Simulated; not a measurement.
`O[SiH2]C#C[SiH2]F` + CH₃NH₂ → `CN[SiH2]F` + `C#C[SiH2]O` at 600 K and 1 bar (ligand exchange at the Si–C bond).

Gas-phase electronic energies from the program, PBE0-D4/def2-TZVP geometries. CCSD(T)/CBS adds triple-zeta CCSD(T) − MP2 to the extrapolated MP2 energy (def2 sets, frozen cores). One conformer a species, not always the lowest.

| species | CCSD(T)/CBS energy (Eh) | H − E (kJ/mol) | S (J/(mol·K)) |
| --- | --- | --- | --- |
| `O[SiH2]C#C[SiH2]F` | -832.30797 | 236.6 | 510.9 |
| CH₃NH₂ | -95.75281 | 199.3 | 283.8 |
| `CN[SiH2]F` | -485.32263 | 250.0 | 396.6 |
| `C#C[SiH2]O` | -442.75166 | 182.7 | 384.3 |

H − E and S are ideal-gas, rigid-rotor, harmonic terms from PBE0-D4/def2-TZVP, for one conformer and one mirror image of each species. 1 Eh = 2625.50 kJ/mol, R = 8.31446 J/(mol·K).

Problem. By hand: ΔE, ΔH, ΔS and ΔG.

Solution. ΔE = (-485.32263) + (-442.75166) − (-832.30797) − (-95.75281) = -0.01351 Eh = -35.5 kJ/mol. Δ(H − E) = 250.0 + 182.7 − 236.6 − 199.3 = -3.2, so ΔH = -38.7 kJ/mol. ΔS = 396.6 + 384.3 − 510.9 − 283.8 = -13.8 J/(mol·K). ΔG = -38.7 − 600 × (-13.8)/1000 = -30.4 kJ/mol.

Problem. By hand: the equilibrium constant, and the temperature at which ΔG would vanish if ΔH and ΔS stayed fixed.

Solution. log₁₀ K = −ΔG/(RT ln 10) = 2.6. ΔG = 0 at ΔH/ΔS = 2804 K, far beyond where these terms or the molecules hold.

The number of gas molecules stays the same, so ΔS is small and ΔH decides. A doubt of 5 kJ/mol in ΔE shifts log₁₀ K by 0.4 here. Other conformers and mirror images would add mixing entropy, several J/(mol·K) or more a flexible species. Modes under 60 cm⁻¹, often nearly free rotors, make the harmonic entropy too high. These are equilibria of isolated gas molecules and say nothing of rates. Largest T1 diagnostic: 0.012 (customary marks: 0.02 for closed shells, 0.045 for open ones).

Wall times of runs on species here (7 to 11 atoms): PBE0-D4/def2-TZVP relaxation (4 runs), 4.4 s to 3.4 min each; PBE0-D4/def2-TZVP vibrational analysis (4 runs), 25 s to 3.2 min each. They ran on 2 to 4 threads of various AMD EPYC and Arm Neoverse processors (where recorded). Some hosts were shared, so the times are rough. The program was a development build.
